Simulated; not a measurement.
Start from `N#CS[SiH3]` and change one atom or group to get `N#CSC#N`.

PBE0-D4/def2-TZVP geometries, multiplicity 1.

```
                                          property  `N#CS[SiH3]`
                 LUMO energy (PBE/def2-TZVPP) / eV         -1.81
             LUMO energy (ωB97M-V/def2-TZVPP) / eV          0.94
size of the dipole moment (ωB97M-V/def2-TZVPP) / D          3.97
             HOMO energy (ωB97M-V/def2-TZVPP) / eV        -10.18
               HOMO energy (B3LYP/def2-TZVPP) / eV         -7.83
           HOMO–LUMO gap (ωB97M-V/def2-TZVPP) / eV         11.12
```

Task: What does the change do to each property? (Estimate.)

Result: the program gave:
| property | `N#CSC#N` | shift |
| --- | --- | --- |
| LUMO energy (PBE/def2-TZVPP) / eV | -2.99 | -1.18 |
| LUMO energy (ωB97M-V/def2-TZVPP) / eV | 0.32 | -0.62 |
| size of the dipole moment (ωB97M-V/def2-TZVPP) / D | 3.10 | -0.87 |
| HOMO energy (ωB97M-V/def2-TZVPP) / eV | -11.01 | -0.83 |
| HOMO energy (B3LYP/def2-TZVPP) / eV | -8.69 | -0.86 |
| HOMO–LUMO gap (ωB97M-V/def2-TZVPP) / eV | 11.33 | 0.21 |

With PBE0 the HOMO falls by 0.86 eV and the LUMO falls by 1.06 eV, so the gap narrows by about 0.20 eV. PBE moves the HOMO by -0.84 eV and ωB97M-V by -0.83 eV. The zero-point energy changes by -45.4 kJ/mol with -6 modes. Dipoles are sizes alone; their direction can turn.

B3LYP here is the variant with VWN-RPA as its local correlation; programs differ in this.

Positive LUMOs are unbound, so they and the gaps depend on the basis.

Wall-clock times of runs on species here (5 to 7 atoms): PBE0-D4/def2-TZVPP single point (2 runs), 1.6 to 2.1 s each; B97M-V/def2-TZVPP single point (2 runs), 3.5 to 4.2 s each; wB97M-V/def2-TZVPP single point (2 runs), 4.7 to 6.5 s each; PBE0-D4/def2-TZVP relaxation (2 runs), 14 to 17 s each; PBE0-D4/def2-TZVP vibrational analysis (2 runs), 48 to 98 s each. They ran on 2 threads of AMD EPYC 7R13 or Intel Xeon Platinum 8488C. The hosts were shared, and the program was a development build.
